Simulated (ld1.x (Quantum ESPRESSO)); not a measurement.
# PBEsol TM dataset for lead, non-relativistic all-electron reference.

```
Element                 : Pb
Generator               : ld1.x (Quantum ESPRESSO) 7.5
Type                    : norm-conserving Troullier–Martins (Kleinman–Bylander form)
Functional              : PBEsol
Relativity              : non-relativistic
Frozen core             : [Kr] 4d10 4f14
Valence charge          : 22
Reference configuration : 5s2 5p6 5d10 6s2 6p1.75 (charge +0.25)
Partial waves           : 5p (bound): rc 1.75 bohr; 5d (bound): rc 1.65 bohr; 5f channel at 0.35 Ry: rc 1.40 bohr; 5s (bound): rc 1.35 bohr
Local potential         : the s channel
Core correction         : Bessel-smoothed model core inside 1.35 bohr
```

Occupied shells without a wave of their own: 6p, 6s. They enter only through the test configuration that unscreens the potential, and ld1.x also counts them in the model core charge.

All-electron outer shells of the reference configuration (PBEsol, non-relativistic, ld1.x):

| shell | level (eV) | outermost node (bohr) | outermost maximum (bohr) |
| --- | --- | --- | --- |
| 4f | -153.62 | – | 0.34 |
| 5s | -116.14 | 0.50 | 0.88 |
| 5p | -81.70 | 0.51 | 0.92 |
| 5d | -26.19 | 0.53 | 1.06 |
| 6s | -11.12 | 1.13 | 2.21 |
| 6p | -5.17 | 1.23 | 2.70 |

What the tests gave:

```
Cutoffs needed           : 100 Ry and 160 Ry (the cutoffs (Ry, on a coarse ladder) from which the occupation-weighted sum of valence levels, in a spherical-Bessel basis at the reference potential, stays within 10 and 1 mRy of its value at 400 Ry)
Ghost test               : no extra level below or beside the all-electron valence levels (p, d, f, s tested) (spherical-Bessel basis up to 400 Ry, 20 bohr box)
Largest excitation error : -12518 meV (all-electron minus pseudo) for 5s2 5p6 5d10 6s0 6p0, out of 7 test configurations
```

The potential misses its own reference levels by up to 1.5 eV, so it is not fit for use. ld1.x takes every shell without a wave as core, so the model core holds the 6p, 6s electrons as well and exchange and correlation see them twice. This cancels in the reference configuration, but the file is broken for other ones, and its errors say nothing about a proper core correction.

Generation and tests took about 2.3 s on one core of a shared server CPU.
